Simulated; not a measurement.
S III, 14 electrons, occupied as [Ne] 3s2 3p2.

Calculated with a radial shooting solver on a logarithmic mesh with Libxc functionals: scalar-relativistic Kohn-Sham, BLYP, spin-unpolarised, spherical densities, finite nucleus; Fermi nuclear charge, rms radius 3.2611 fm.

Energy parts (Ry):
part                       energy
total                  -795.98062
kinetic                 799.13899
electron-nucleus      -1872.56750
Hartree                 327.38321
exchange-correlation    -49.93532

Orbitals (lengths in bohr, moments of r in powers of bohr):
orbital  occ.  eigenvalue (Ry)   <1/r>
1s          2        -178.8858   15.66
2s          2        -17.43976   3.066
2p          6        -13.40367   2.963
3s          2         -2.88425  0.8766
3p          2         -2.04643  0.7657
3d          0         -0.95917  0.5166
4s          0         -0.87807  0.3420

The highest occupied level is 3p at -27.843 eV. The density falls to 0.001 e/bohr^3 at r = 3.40 bohr. Summed over all electrons, <r^2> = 15.05 bohr^2, which gives a Langevin (diamagnetic) susceptibility term of -11.9 x 10^-6 cm^3/mol. The electron density at the nucleus is 2961 e/bohr^3 (large components only).

Run time: the run behind this took 0.11 s on one thread (processor not recorded).
